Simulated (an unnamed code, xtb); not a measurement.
One start, two levels: [H3O4Si]− (intended: bonds 3 H–O, 4 O–Si), every atom displaced at random, sigma 0.30 A.

```xyz
8

O     -0.2202    -0.8085     2.0385
Si     0.2700    -0.1521     0.2649
O      1.0993    -0.9574    -0.7974
O     -1.5324     0.3006    -1.4828
O      0.9171     1.4549    -0.1157
H     -0.1904    -1.8592    -0.3538
H     -1.8112     0.9906    -0.0839
H      1.4678     1.0309     0.5301
```
Charge -1, spin multiplicity 1.

With GFN2-xTB in xtb the first stationary point (minimum) lies 264.1 kcal/mol below the start; the intended bonds are there; point group C3.

Question: What does PBE0/def2-TZVPD, restricted in the unnamed code give from the same start?

Answer: The same connectivity: the first stationary point (minimum) lies 286.5 kcal/mol below the start; the intended bonds are there; point group C3.
Distances (Å): O1–Si2 1.558, Si2–O3 1.685, Si2–O4 1.685, Si2–O5 1.685, O3–H6 0.959, O4–H7 0.959, O5–H8 0.959; angles (°): O1–Si2–O3 115.2, O1–Si2–O4 115.2, O1–Si2–O5 115.2, O3–Si2–O4 103.2, O3–Si2–O5 103.2, O4–Si2–O5 103.2, Si2–O3–H6 106.9, Si2–O4–H7 106.9, Si2–O5–H8 106.9.  Bonds are judged by distance (1.2 times the sum of covalent radii, 1.32 for bridging hydrogen, 1.5 where pieces are held stiffly; atoms across a flat four-ring of two O, N, S or halogen bridges, and doubly bridged s-block atoms, are not joined).
